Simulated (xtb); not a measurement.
xtb input (GFN1-xTB):

```bash
xtb mol.xyz --gfn 1 --sp --chrg 0 --uhf 2
```
mol.xyz:
```
3

Ru     0.00000000     0.00000000     0.00000000
F      0.00000000     0.00000000     1.86528623
F     -0.00000000    -0.00000000    -1.86528623
```

Output:

```
           -------------------------------------------------
          |                Calculation Setup                |
           -------------------------------------------------

           -------------------------------------------------
          |                 G F N 1 - x T B                 |
           -------------------------------------------------

        Reference                      10.1021/acs.jctc.7b00118
      * Hamiltonian:
        H0-scaling (s, p, d)           1.850000    2.250000    2.000000
        zeta-weighting                 0.000000
      * Dispersion:
        s8                             2.400000
        a1                             0.630000
        a2                             5.000000
        s9                             0.000000
      * Repulsion:
        kExp                           1.500000
        rExp                           1.000000
      * Coulomb:
        alpha                          2.000000
        third order                    atomic
        anisotropic                    false
      * Halogen bond correction:
        rad-scale                      1.300000
        damping                        0.440000

          ...................................................
          :                      SETUP                      :
          :.................................................:
          :  # basis functions                  18          :
          :  # atomic orbitals                  17          :
          :  # shells                            7          :
          :  # electrons                        22          :
          :  # halogen bonds                     0          :
          :  max. iterations                   250          :
          :  Hamiltonian                  GFN1-xTB          :
          :  restarted?                      false          :
          :  GBSA solvation                  false          :
          :  PC potential                    false          :
          :  electronic temp.          300.0000000     K    :
          :  accuracy                    1.0000000          :
          :  -> integral cutoff          0.2500000E+02      :
          :  -> integral neglect         0.1000000E-07      :
          :  -> SCF convergence          0.1000000E-05 Eh   :
          :  -> wf. convergence          0.2000000E-04 e    :
          :  Broyden damping             0.4000000          :
          :  net charge                          0          :
          :  unpaired electrons                  2          :
          ...................................................

 iter      E             dE          RMSdq      gap      omega  full diag
   1    -13.4446508 -0.134447E+02  0.158E+01    0.46       0.0  T
   2    -13.5354940 -0.908433E-01  0.714E+00    0.75       1.0  T
   3    -13.5628380 -0.273440E-01  0.490E+00    0.63       1.0  T
   4    -13.5680612 -0.522321E-02  0.594E-01    0.66       1.0  T
   5    -13.5688429 -0.781706E-03  0.288E-01    0.68       1.0  T
   6    -13.5689862 -0.143289E-03  0.408E-02    0.67       1.4  T
   7    -13.5689892 -0.295591E-05  0.251E-04    0.67     230.4  T
   8    -13.5689892 -0.924611E-10  0.204E-04    0.67     282.9  T
   9    -13.5689892 -0.506901E-10  0.271E-06    0.67   21325.9  T
  10    -13.5689892 -0.888178E-14  0.171E-08    0.67  100000.0  T

   *** convergence criteria satisfied after 10 iterations ***

         #    Occupation            Energy/Eh            Energy/eV
      -------------------------------------------------------------
         1        2.0000           -0.8146321             -22.1673
       ...           ...                  ...                  ...
         6        2.0000           -0.5266658             -14.3313
         7        2.0000           -0.5266658             -14.3313
         8        2.0000           -0.5199584             -14.1488
         9        2.0000           -0.4568499             -12.4315
        10        2.0000           -0.4568499             -12.4315
        11        1.0000           -0.4324806             -11.7684
        12        1.0000           -0.4324806             -11.7684 (HOMO)
        13        0.0000           -0.4077891             -11.0965 (LUMO)
        14                         -0.2020884              -5.4991
        15                         -0.2020884              -5.4991
        16                         -0.0156536              -0.4260
        17                          0.0811941               2.2094
      -------------------------------------------------------------
                  HL-Gap            0.0246915 Eh            0.6719 eV
             Fermi-level           -0.4322354 Eh          -11.7617 eV

 transition dipole moment (au) for excitation:          11          12
     X       Y       Z
   0.0000   0.0000  -0.0000  total (au/Debye):    0.000   0.000
 dE (eV)             :    0.000
 oscillator strength :  0.47409E-46

 SCC (total)                   0 d,  0 h,  0 min,  0.003 sec
 SCC setup                      ...        0 min,  0.000 sec (  1.703%)
 Dispersion                     ...        0 min,  0.000 sec (  0.657%)
 classical contributions        ...        0 min,  0.000 sec (  0.341%)
 integral evaluation            ...        0 min,  0.001 sec ( 18.280%)
 iterations                     ...        0 min,  0.001 sec ( 26.681%)
 molecular gradient             ...        0 min,  0.001 sec ( 20.833%)
 printout                       ...        0 min,  0.001 sec ( 31.227%)

         :::::::::::::::::::::::::::::::::::::::::::::::::::::
         ::                     SUMMARY                     ::
         :::::::::::::::::::::::::::::::::::::::::::::::::::::
         :: total energy             -13.565885920227 Eh    ::
         :: gradient norm              0.044443396101 Eh/a0 ::
         :: HOMO-LUMO gap              0.671890830293 eV    ::
         ::.................................................::
         :: SCC energy               -13.568989189295 Eh    ::
         :: -> electrostatic           0.055180214153 Eh    ::
         :: repulsion energy           0.003500700854 Eh    ::
         :: dispersion energy         -0.000397431786 Eh    ::
         :: halogen bond corr.         0.000000000000 Eh    ::
         :: add. restraining           0.000000000000 Eh    ::
         :: total charge               0.000000000005 e     ::
         :::::::::::::::::::::::::::::::::::::::::::::::::::::

           -------------------------------------------------
          |                Property Printout                |
           -------------------------------------------------

    * Orbital Energies and Occupations

         #    Occupation            Energy/Eh            Energy/eV
      -------------------------------------------------------------
         1        2.0000           -0.8146321             -22.1673
         2        2.0000           -0.8061369             -21.9361
         3        2.0000           -0.5454114             -14.8414
         4        2.0000           -0.5307657             -14.4429
         5        2.0000           -0.5307657             -14.4429
         6        2.0000           -0.5266658             -14.3313
         7        2.0000           -0.5266658             -14.3313
         8        2.0000           -0.5199584             -14.1488
         9        2.0000           -0.4568499             -12.4315
        10        2.0000           -0.4568499             -12.4315
        11        1.0000           -0.4324806             -11.7684
        12        1.0000           -0.4324806             -11.7684 (HOMO)
        13        0.0000           -0.4077891             -11.0965 (LUMO)
        14                         -0.2020884              -5.4991
        15                         -0.2020884              -5.4991
Note: The following floating-point exceptions are signalling: IEEE_DENORMAL
normal termination of xtb
        16                         -0.0156536              -0.4260
        17                          0.0811941               2.2094
      -------------------------------------------------------------
                  HL-Gap            0.0246915 Eh            0.6719 eV
             Fermi-level           -0.4322354 Eh          -11.7617 eV

  Mulliken/CM5 charges         n(s)   n(p)   n(d)
     1Ru    0.71182  0.87084   0.170  0.430  6.688
     2F    -0.35591 -0.43542   1.835  5.521  0.000
     3F    -0.35591 -0.43542   1.835  5.521  0.000

Wiberg/Mayer (AO) data.
largest (>0.10) Wiberg bond orders for each atom

 ---------------------------------------------------------------------------
     #   Z sym  total        # sym  WBO       # sym  WBO       # sym  WBO
 ---------------------------------------------------------------------------
     1  44 Ru   2.164 --     3 F    1.082     2 F    1.082
     2   9 F    1.142 --     1 Ru   1.082
     3   9 F    1.142 --     1 Ru   1.082
 ---------------------------------------------------------------------------

Topologies differ in total number of bonds
Writing topology from bond orders to xtbtopo.mol

 dipole moment from electron density (au)
     X       Y       Z
   0.0000   0.0000  -0.0000  total (Debye):    0.000

           -------------------------------------------------
          | TOTAL ENERGY              -13.565885920227 Eh   |
          | GRADIENT NORM               0.044443396101 Eh/α |
          | HOMO-LUMO GAP               0.671890830293 eV   |
           -------------------------------------------------

------------------------------------------------------------------------
------------------------------------------------------------------------
 total:
 SCF:
```
